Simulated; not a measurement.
Results at the PBE0-D4/def2-TZVP geometry: HOMO–LUMO gap (PBE/def2-TZVPP) 7.36 eV; size of the dipole moment (B3LYP/def2-TZVPP) 0.51 D; LUMO energy (PBE0/def2-TZVPP) 1.09 eV.

(1) Which molecule gave them?
A. `C[CH2][GeH2][CH3]`
B. `[CH3][GeH]([CH3])[CH3]`
C. `[OH][Ge]([F])([Cl])[Cl]`
D. `[CH3][GeH2][C]#N`

Answers

(1) B. The others give `C[CH2][GeH2][CH3]`: 7.00, 0.75, 1.00; `[OH][Ge]([F])([Cl])[Cl]`: 5.75, 1.56, -1.45; `[CH3][GeH2][C]#N`: 6.91, 4.33, -0.22.

B3LYP here is the variant with VWN-RPA as its local correlation; programs differ in this.

Wall-clock times of runs on species here: PBE0-D4/def2-TZVP vibrational analysis (4 runs), 42 s to 4.5 min each. They ran on 2 to 4 threads of AMD EPYC 9R45 or Intel Xeon Platinum 8488C (where recorded). Some shared hosts; development build.
